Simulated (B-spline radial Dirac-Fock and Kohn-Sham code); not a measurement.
How the binding energies of Cm²⁵⁺ add up

System: curium as Cm²⁵⁺ in the configuration 1s2 2s2 2p6 3s2 3p6 3d10 4s2 4p6 4d10 4f14 5s2 5p6 5d3; nuclear rms radius 5.8153 fm (A = 247).

Calculated with a radial B-spline solver, using multi-electron Dirac-Fock with separately optimised hole states, Breit and Lamb-shift corrections added in first order. Correlation energy is missing from these numbers. Energies are counted from the vacuum level.

All terms are in eV, carry their sign (relaxation lowers the binding energy) and add up to the binding energy; ⟨r⟩ is the mean radius of the orbital in the initial state.

```
  subshell  −ε (Koopmans)  relaxation    Breit      QED  binding energy  ⟨r⟩ (bohr)
    K (1s)       129843.4      -95.71  -557.87  -298.47        128891.4       0.013
   L1 (2s)        25366.2      -52.36   -71.00   -50.80         25192.1       0.053
L2 (2p1/2)        24493.8      -58.46  -117.33    -5.06         24313.0       0.043
L3 (2p3/2)        19748.9      -51.56   -60.55    -6.88         19629.9       0.053
   M1 (3s)         7047.7      -25.21   -14.51   -11.95          6996.0       0.138
M2 (3p1/2)         6650.9      -26.86   -24.24    -1.56          6598.2       0.129
M3 (3p3/2)         5533.1      -23.22   -11.76    -1.88          5496.2       0.148
M4 (3d3/2)         4915.1      -26.93   -10.64     0.80          4878.3       0.128
M5 (3d5/2)         4695.4      -25.74    -7.11     0.27          4662.9       0.133
   N1 (4s)         2338.1       -7.49    -3.63    -3.25          2323.7       0.297
N2 (4p1/2)         2155.2       -7.70    -6.06    -0.35          2141.1       0.295
N3 (4p3/2)         1851.2       -6.09    -2.63    -0.46          1842.1       0.330
N4 (4d3/2)         1560.8       -6.52    -2.07     0.24          1552.5       0.325
N5 (4d5/2)         1505.1       -6.06    -1.19     0.11          1497.9       0.336
N6 (4f5/2)         1124.7       -6.97    -0.35     0.23          1117.6       0.319
N7 (4f7/2)         1109.7       -6.72     0.05     0.17          1103.2       0.324
   O1 (5s)          976.4       -1.05    -1.07    -0.94           973.4       0.591
O2 (5p1/2)          894.5       -1.06    -1.68    -0.09           891.7       0.605
O3 (5p3/2)          807.7       -0.79    -0.72    -0.12           806.1       0.663
 O4,5 (5d)          681.8       -0.65    -0.37     0.05           680.8       0.714
```

For the deepest level, K (1s), the Breit terms make up -0.433 % of the binding energy, QED -0.232 % and orbital relaxation -0.074 %.

Spin-orbit splittings: 2p 4683.1 eV, 3p 1102.1 eV, 3d 215.5 eV, 4p 299.0 eV, 4d 54.56 eV, 4f 14.41 eV, 5p 85.60 eV.

Going to the tabulated ground configuration of the next ion removes an electron from O4,5 (5d), computed at 680.8 eV. NIST lists 689 ± 4 eV as the ionisation energy of this species (theoretical), +8.21 eV from the computed value. Where a p, d or f shell is open in either ion the computed value averages over both j values and all terms, while the table refers to the lowest levels; that difference holds spin-orbit splitting (largest in heavy or highly charged ions), term energies where several electrons share open shells, and correlation, and it can reach 10 % or more.
